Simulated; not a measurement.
Reaction (redistribution): `O=C(O)C[SiH2]F` + `BB[SiH3]` → `O=C(O)C[SiH3]` + `FBB[SiH3]`

Computed with an electronic-structure code on PBE0-D4/def2-TZVP structures; ΔE is electronic, products minus reactants. CCSD(T)/CBS is the MP2 limit (def2-TZVPP, def2-QZVPP) plus CCSD(T) − MP2 in def2-TZVPP, frozen cores. Functionals use def2-TZVPP. B3LYP here is the variant with VWN-RPA as its local correlation; programs differ in this. Each species was taken in one conformer, which may not be the lowest.

```tsv
level	ΔE (kcal/mol)	difference from CCSD(T)/CBS
PBE-D4	3.2	-1.3
r2SCAN-D4	5.2	0.7
PBE0-D4	3.4	-1.1
B3LYP-D4	4.0	-0.5
ωB97X-V	3.7	-0.8
ωB97M-V	4.3	-0.2
B2PLYP	3.9	-0.6
PBE	3.0	-1.5
r2SCAN	5.1	0.6
PBE0	3.3	-1.2
B3LYP	3.7	-0.8
HF/def2-TZVPP	3.6	-0.9
MP2/def2-TZVPP	4.2	-0.3
SCS-MP2/def2-TZVPP	3.8	-0.7
CCSD/def2-TZVPP	3.5	-1.0
CCSD(T)/def2-TZVPP	3.3	-1.2
HF/def2-QZVPP	4.0	-0.5
MP2/def2-QZVPP	5.0	0.5
SCS-MP2/def2-QZVPP	4.6	0.1
HF/CBS(def2)	4.1	-0.4
MP2/CBS(def2)	5.4	0.9
CCSD/CBS(def2)	4.7	0.2
CCSD(T)/CBS	4.5	0
```

Largest T1 diagnostic among the species: 0.015.

CCSD(T)/CBS has its own doubt, a few kJ/mol and more with outer-core shells, so smaller differences from it don't rank the levels.

Wall times of runs on species here (9 to 11 atoms): PBE-D4/def2-TZVPP single point (4 runs), 1.4 to 4.7 s each on 2 to 4 threads; PBE0-D4/def2-TZVP vibrational analysis (2 runs), 47 s to 1.8 min each on 2 threads. They ran on various Arm Neoverse and Intel Xeon processors. The hosts were shared, so the times are rough. The program was a development build.
